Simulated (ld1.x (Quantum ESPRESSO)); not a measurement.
## berkelium (Bk), TM: configuration errors across variants

berkelium, norm-conserving Troullier–Martins (Kleinman–Bylander form), made with ld1.x (Quantum ESPRESSO) 7.5 (PBE, scalar-relativistic). Core [Rn], reference 5f9 6d0 7s2 7p0. Waves: 7s (bound): rc 2.65 bohr; 7p (bound, empty): rc 3.10 bohr; 6d (bound, empty): rc 4.20 bohr; 5f (bound): rc 1.35 bohr. Local part: the f channel. Core correction: Bessel-smoothed model core inside 0.70 bohr.

All-electron excitation energies from the reference (eV): (1) 5f9 6d0 7s1 7p0 6.524; (2) 5f9 6d0 7s0 7p0 18.703; (3) 5f8 6d0 7s0 7p0 43.305; (4) 5f9 6d0 7s0 7p1 10.725; (5) 5f9 6d0.5 7s1.5 7p0 1.521; (6) 5f9 6d0 7s1 7p1 3.190; (7) 5f9 6d1 7s0 7p0 9.292.

Tests that are not counted but printed errors over 1 eV. “all radii but the core radius scaled by about 1.26 (s 3.32, p 3.90, d 5.28, f 1.70 bohr)”: 5f9 6d1 7s0 7p0 (solver errors, printed error -3.6 eV).

2 further variants failed, have other tests or too few solved ones, and are left out.

A true bound ghost makes a file unfit for plane-wave use even where its test errors are small: the radial tests pick states by their node count and pass the ghost by. Where a test does run into it, the solver fails or the error is huge.

Errors AE − PS in meV (a dash: test not solved or not reliable):

```tsv
change	(1)	(2)	(3)	(4)	(5)	(6)	(7)	bound ghosts
base	-14	-86	-898	-52	-1.8	-11	-20	s, p, d
all radii but the core radius scaled by about 1.26 (s 3.32, p 3.90, d 5.28, f 1.70 bohr)	-15	-88	-851	-58	–	-13	–	s, p
wave 6d (bound): rc 4.20 bohr becomes 6d (bound): rc 5.60 bohr	-14	-86	-898	-52	+1.3	-11	-54	s, p, d
core correction Bessel-smoothed model core inside 0.88 bohr	-14	-86	-898	-53	-1.8	-11	-20	s, p, d
local potential all-electron potential smoothed inside 1.05 bohr (lloc = -1)	-13	-86	-894	-46	-1.8	-11	-20	s, p, d
wave 7s (bound): rc 2.65 bohr becomes 7s (bound): rc 2.76 bohr	-14	-88	-868	-55	-2.0	-12	-23	s, p, d
wave 7p (bound): rc 3.10 bohr becomes 7p (bound): rc 3.90 bohr	-14	-86	-898	-48	-1.8	-12	-20	s, p, d
wave 7s (bound): rc 2.65 bohr becomes 7s (bound): rc 3.04 bohr	-14	-89	-842	-56	-2.2	-12	-25	s, p, d
```

(1) Give the same row for: wave 5f (bound): rc 1.35 bohr becomes 5f (bound): rc 1.54 bohr.

## Answers

(1) -14, -86, -903, -58, -1.9, -12, -20; bound ghosts: s, p, d.

Cost: 9 timed runs behind this needed 2.5 to 3.9 s of wall time each (median 2.6 s), on one thread (processor not recorded).
